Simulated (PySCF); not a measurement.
Species: C3H11NPSi (doublet state).
Z-matrix (Å and degrees, GFN2-xTB geometry), rows numbered from 1:
```
C 
C   1  1.5224
C   2  1.5306  1  111.97
N   3  1.4380  2  112.90  1  -179.87
Si  4  1.7249  3  122.37  2   -81.04
P   5  2.2364  4  105.17  3  -179.36
H   1  1.0872  2  110.53  3   179.62
H   1  1.0877  2  110.53  3    59.62
H   1  1.0874  2  110.47  3   -60.28
H   2  1.0927  1  109.66  3  -121.14
H   2  1.0925  1  110.12  3   120.39
H   3  1.0916  2  109.34  1    60.46
H   3  1.0956  2  109.52  1   -58.00
H   4  1.0109  3  111.86  2    66.38
H   5  1.4775  4  103.34  3   -61.74
H   6  1.3831  5   96.16  4  -108.33
H   6  1.3801  5   92.93  4   159.13
```

The hyperfine couplings belong to this conformer and change with its torsions.

Identity: `CCCN[SiH]P` [radical].

The calculation used UKS B3LYP, pcH-1 on C H N P Si, non-relativistic, mean-field spin-orbit, GIAO in PySCF. The structure is a single GFN2-xTB conformer in the gas phase; no vibrational or solvent corrections. Couplings are sensitive to structure, and on GFN2-xTB geometries they can be far from those on DFT ones, by a factor of two or more for some ions and for spin on atoms past the first row. No stability test was run, so a lower SCF solution isn't excluded.

Question: Give the principal g shifts and their parts.

Answer: 
```csv
Δg (ppm),1,2,3
relativistic mass correction,-160,-160,-160
gauge correction,6,49,51
orbital Zeeman/spin–orbit,-208,507,1820
total,-362,396,1711
```

So g = 2.00196, 2.00272, 2.00403 and g_iso = 2.00290; the tensor is rhombic: the two nearest values differ by 37 % of g3 − g1. 

Question: What effective moment and Curie constant follow for a powder?

Answer: With the mean of g² = 4.0116 and S(S+1) = 0.75: μ_eff = √(⟨g²⟩S(S+1)) = 1.735 μB and χT = 0.12505·⟨g²⟩·S(S+1) = 0.376 cm³ K/mol (cgs; spin-Hamiltonian part alone).

Question: What are the electron Larmor frequencies g μB B/h along the three axes at 330 mT?

Answer: 9.2466, 9.2501, 9.2561 GHz for g1, g2 and g3, a range of 9.6 MHz.

Question: In a frozen sample, at which fields do the three g values resonate at 9.5, 34, 94 and 263 GHz (hyperfine left aside), and which band first spreads them over more than twice a line width of 1.0 mT?

Answer: 
```
band    GHz  B(g3) mT  B(g2) mT  B(g1) mT  spread mT
   X    9.5    338.69    338.92    339.05       0.35
   Q   34.0   1212.17   1212.96   1213.42       1.26
   W   94.0   3351.29   3353.49   3354.76       3.47
   J  263.0   9376.48   9382.64   9386.19       9.71
```

The spread grows in proportion to the frequency. W band is the first where it exceeds 2.0 mT.

The Mulliken spin populations are largest on Si5 (+0.68), N4 (+0.17) and P6 (+0.09). The angles at Si5 add up to 320.5°, so it is pyramidal.

The HOMO–LUMO gaps are 4.94 eV among the α and 4.49 eV among the β orbitals.

Timing: the PySCF run behind this (17 atoms in its input) took 72 s (wall time) on one thread of Arm Neoverse V2, with a peak memory of 1 GiB. The host was shared with other jobs, which can slow a run.
